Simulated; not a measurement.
Results of a calculation; reference values are marked as such.
All-electron atom: I1.25+ in [Kr] 4d10 5s2 5p(up 3, down 0.75) (fractional occupations, a model configuration). Code: a radial shooting solver on a logarithmic mesh with Libxc functionals. Model: scalar-relativistic Kohn-Sham, PBE, spin-polarised, spherical densities, finite nucleus; Fermi nuclear charge, rms radius 4.75 fm.

Normalised radial functions P(r) = r R(r), r in bohr:

r,4d up,4d down,5s up
0.002972,0.0001,0.0001,0.0587
0.003933,0.0001,0.0001,0.0718
0.005245,0.0003,0.0003,0.0865
0.006996,0.0007,0.0007,0.1010
0.009257,0.0015,0.0015,0.1128
0.01235,0.0033,0.0033,0.1184
0.01647,0.0072,0.0072,0.1117
0.02179,0.0150,0.0151,0.0869
0.02906,0.0310,0.0311,0.0367
0.03845,0.0607,0.0608,-0.0357
0.05128,0.1152,0.1155,-0.1211
0.0684,0.2051,0.2057,-0.1843
0.0905,0.3311,0.3320,-0.1778
0.1207,0.4842,0.4855,-0.0655
0.161,0.6045,0.6061,0.1270
0.213,0.5945,0.5961,0.2734
0.2841,0.3526,0.3534,0.2222
0.3789,-0.1355,-0.1360,-0.0686
0.5014,-0.6954,-0.6974,-0.3739
0.6687,-1.0884,-1.0913,-0.3822
0.8919,-1.1023,-1.1050,0.0211
1.18,-0.8160,-0.8158,0.5393
1.574,-0.4446,-0.4397,0.8327
2.099,-0.1752,-0.1696,0.7491
2.778,-0.0482,-0.0456,0.4493
3.705,-0.0076,-0.0072,0.1713
4.941,-0.0006,-0.0006,0.0395
6.538,0.0000,0.0000,0.0051

4d up: eigenvalue -62.432 eV, 1 radial node at r = 0.353 bohr, <r> = 0.922 bohr, 90 % of the charge inside 1.41 bohr. 4d down: eigenvalue -62.160 eV, 1 radial node at r = 0.353 bohr, <r> = 0.918 bohr, 90 % of the charge inside 1.40 bohr. 5s up: eigenvalue -29.301 eV, 4 radial nodes at r = 0.0338, 0.134, 0.358, 0.882 bohr, <r> = 1.91 bohr, 90 % of the charge inside 2.77 bohr.

Timing: the run behind this took 0.28 s (wall time) on one thread (processor not recorded).
